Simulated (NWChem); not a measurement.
|  | SMILES | formula | geometry optimised at |
|---|---|---|---|
| A | [Mg]([OH])[SeH] | MgH2SeO | PBE0/def2-SVP |
| B | C[Te]F | CH3FTe | PBE-D3(BJ)/def2-SVP |
| C | [Cl][Rb] | RbCl | PBE0/def2-SVP |
| D | [Cl][GaH2] | GaH2Cl | B3LYP/6-31G* (spherical d) |

Rank by vertical ionisation energy (ΔSCF), lowest first, as NWChem gives it at PBE0/def2-SVPD; def2 core potentials past Kr. Flexible species stand in one conformer each, which need not be the lowest.

B (8.58 eV), C (8.80 eV), A (9.12 eV), D (10.84 eV)
